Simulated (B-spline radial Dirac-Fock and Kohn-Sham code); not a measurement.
# Kohn-Sham estimates against Dirac-Fock for the levels of Pu⁷⁺

System: plutonium as Pu⁷⁺ in the configuration [Xe] 4f14 5d10 5f3 6s2 6p4.

The density-functional columns are spherical, spin-unpolarised Dirac-Kohn-Sham results without Breit or QED terms: −ε is minus the orbital energy of the initial state and ΔSCF the difference of two total energies. The reference in the last column comes from multi-electron Dirac-Fock with separately optimised hole states, Breit and Lamb-shift corrections added in first order. All numbers are from a radial atomic solver, in eV; a selection of levels is shown. The Kohn-Sham columns are given as differences from the reference. For the 1s level of heavy atoms much of the gap between ΔSCF and the reference is the Breit and QED part, -794.1 eV here; for other levels the error of the functional can be larger.

```
level  LDA −ε − DF  LDA ΔSCF − DF  PBE −ε − DF  PBE ΔSCF − DF  Dirac-Fock
    K         -9.4         +792.0        +79.0         +883.7    121885.0
   L1       -189.0          -31.6       -174.4          -17.4     23217.5
   L2       -111.6          +94.6       -104.3         +101.9     22370.6
   L3       -157.7           +0.7       -154.7           +3.5     18160.3
   M1       -121.9          -71.8       -118.1          -68.1      6045.6
   M2        -96.2          -41.9        -94.5          -40.3      5662.4
   M3        -98.4          -51.8        -97.9          -51.4      4678.5
   M4        -73.3          -17.5        -73.5          -17.8      4078.6
   M5        -76.5          -23.2        -76.8          -23.6      3884.0
   N1        -74.1          -50.0        -72.3          -48.2      1670.7
   N2        -63.1          -38.8        -62.2          -38.0      1496.2
   N3        -61.6          -39.5        -60.8          -38.7      1234.5
   N4        -46.5          -24.2        -46.4          -24.2       957.0
   N5        -46.3          -24.6        -46.2          -24.5       909.2
   N6        -24.7           -2.1        -25.2           -2.6       542.1
   N7        -25.1           -2.8        -25.6           -3.3       529.9
   O1        -29.9          -16.3        -30.2          -16.6       459.4
   O2        -23.7          -10.5        -24.1          -10.9       388.2
   O4        -12.7           -1.3        -12.9           -1.5       216.7
   O5        -12.8           -1.6        -12.9           -1.7       207.1
 O6,7         -6.4           +2.8         -6.7           +2.5       95.50
   P1         -7.6           +0.4         -8.1            0.0       141.4
 P2,3         -5.3           +1.9         -5.7           +1.4       108.8
```

Values without a named source are computed, but for edge energies of neutral atoms, which are taken from tables.
